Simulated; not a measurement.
Geometry (Å), basis def2-TZVPD:
```xyz
2

Cu     0.00000     0.00000    -0.77981
Cl     0.00000     0.00000     1.33027
```

Output of a run of the program:

```
Functional definition: PBE
integrals: 0.03 GiB planned
749 factors; their error is unknown
mean field: 0.27 GiB planned
mean field evaluation 1: about -57118.5049 eV, gradient 1.2e2 eV
mean field evaluation 2: about -56177.1575 eV, gradient 4.1e2 eV
mean field evaluation 4: about -57128.6518 eV, gradient 5.1e1 eV
mean field evaluation 8: about -57143.2663 eV, gradient 3.9e0 eV
mean field evaluation 16: about -57143.2865 eV, gradient 1.0e-3 eV
mean field evaluation 32: about -57141.5591 eV, gradient 1.2e1 eV
mean field evaluation 64: about -57142.7833 eV, gradient 2.0e0 eV
mean field evaluation 96: about -57143.2864 eV, gradient 1.8e-1 eV
mean field -57143.28650050 eV, -2099.9770457824 hartree, gradient 5.1e-6 eV, S^2 0.752528; 12 other end points of the search recorded, 0 dependent functions left out
the calculation of the forces begins
reference -57143.28656044 eV, -2099.9770479853 hartree; 23, 22 occupied and 71, 72 virtual orbitals, 749 factors
Total energy: -57143.28656044 eV, -2099.9770479853 hartree
Atom 0 at    -0.000000    -0.000000    -0.779814 Å, force    -0.000000    -0.000000     0.250217 eV/Å
Atom 1 at     0.000000     0.000000     1.330271 Å, force     0.000000     0.000000    -0.250217 eV/Å
Dipole moment:     0.000000     0.000000    -0.595366 e Å
```

Write an input that produces this run.

Several could match; the one computed here: 
Input:
```yaml
crystal:
  periodic: [false, false, false]
  atoms:
    - {symbol: Cu, position_ang: [-0.00000000, -0.00000000, -0.77981385]}
    - {symbol: Cl, position_ang: [0.00000000, 0.00000000, 1.33027069]}
basis:
  gaussian:
    orbitals: def2-TZVPD
hamiltonian:
  xc: {name: PBE}
total_charge: 1
magnetization: {spin_polarized: true, initial_magnetization: 1}
output: {forces: true}
```

The spin state was set by rule; other spins were not relaxed.
